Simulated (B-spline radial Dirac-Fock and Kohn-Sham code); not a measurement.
**X-ray form factors of lawrencium in several charge states**

These are calculated numbers from a B-spline atomic structure program; the model is Dirac-Fock densities.

Configurations: Lr [Rn] 5f14 7s2 7p1; Lr²⁺ [Rn] 5f14 7s1; Lr³⁺ [Rn] 5f14; Lr⁵⁺ [Rn] 5f12. The first column is f₀ of Lr, the others are differences from it.

```
s (Å⁻¹)       Lr  Δ Lr²⁺  Δ Lr³⁺  Δ Lr⁵⁺
      0  103.000  -2.000  -3.000  -5.000
    0.1   97.467  -0.299  -0.704  -2.313
    0.2   88.511  +0.103  +0.189  -0.648
    0.3   78.988  +0.009  +0.056  -0.218
    0.4   70.110  -0.013  -0.029  -0.071
    0.5   62.596  -0.005  -0.021  +0.002
    0.7   51.406  +0.004  +0.010  +0.072
    0.9   43.638   0.000  +0.001  +0.054
    1.1   37.862  -0.002  -0.006  +0.003
    1.4   31.212   0.000  -0.001  -0.029
```
